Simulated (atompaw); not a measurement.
# Plane-wave convergence, PAW (atompaw) potential for tungsten (W)

- Element: W (Z = 74)
- Generator: atompaw 4.2.0.5
- Type: PAW
- Functional: PBE
- Relativity: scalar-relativistic
- Frozen core: [Kr] 4d10 4f14
- Valence charge: 14
- Reference configuration: 5s2 5p6 5d4 6s0 6p0 (charge +2)
- Partial waves: 5s (bound): rc 1.15 bohr; 6s (bound, empty): rc 2.45 bohr; 5p (bound): rc 2.15 bohr; 6p (bound, empty): rc 2.45 bohr; 5d (bound): rc 2.45 bohr; 5d channel at -1.15 Ry: rc 2.45 bohr
- Local potential: bessel scheme, radius 2.25 bohr
- Core correction: smooth core density matched at 2.30 bohr
- Augmentation charge: sinc compensation charge, radius 1.95 bohr; PAW radius 2.45 bohr; waves and projectors: custom rrkj gramschmidtortho

The pseudo-atom Hamiltonian at the reference potential is diagonalised in spherical Bessel functions j_l(qr) that vanish at 20 bohr, with q² up to the cutoff. All-electron valence levels (Ry): 5s -6.9936, 6s -1.4174, 5p -4.3584, 6p -0.9551, 5d -1.4613.

How do the lowest levels (Ry) of each channel move with the cutoff, and are there ghosts?

```tsv
cutoff (Ry)	s #1	s #2	p #1	p #2	p #3	d #1	d #2	f #1	f #2	Σ f·Δε (mRy)
8	-6.7225	-1.4169	-3.8005	-0.9512	-0.3963	-1.2960	-0.4444	-0.3153	-0.1760	4551.6
12	-6.9702	-1.4172	-4.3071	-0.9549	-0.3979	-1.4414	-0.4722	-0.3155	-0.1762	434.3
21	-6.9891	-1.4174	-4.3577	-0.9551	-0.3979	-1.4609	-0.4773	-0.3156	-0.1762	15.0
30	-6.9913	-1.4174	-4.3583	-0.9551	-0.3979	-1.4612	-0.4773	-0.3156	-0.1762	5.7
40	-6.9916	-1.4174	-4.3584	-0.9551	-0.3979	-1.4612	-0.4773	-0.3156	-0.1762	4.5
50	-6.9925	-1.4174	-4.3584	-0.9551	-0.3979	-1.4613	-0.4773	-0.3156	-0.1762	2.5
70	-6.9933	-1.4174	-4.3584	-0.9551	-0.3979	-1.4613	-0.4773	-0.3156	-0.1762	0.8
90	-6.9934	-1.4174	-4.3584	-0.9551	-0.3979	-1.4613	-0.4773	-0.3156	-0.1762	0.6
400	-6.9937	-1.4174	-4.3584	-0.9551	-0.3979	-1.4613	-0.4773	-0.3156	-0.1762	0.0
```

Result: no extra level below or beside the all-electron valence levels (s, p, d, f tested); 10 mRy is reached at 30 Ry and 1 mRy at 70 Ry.

The atompaw run behind this took 14 s (wall time) on one thread (processor not recorded).
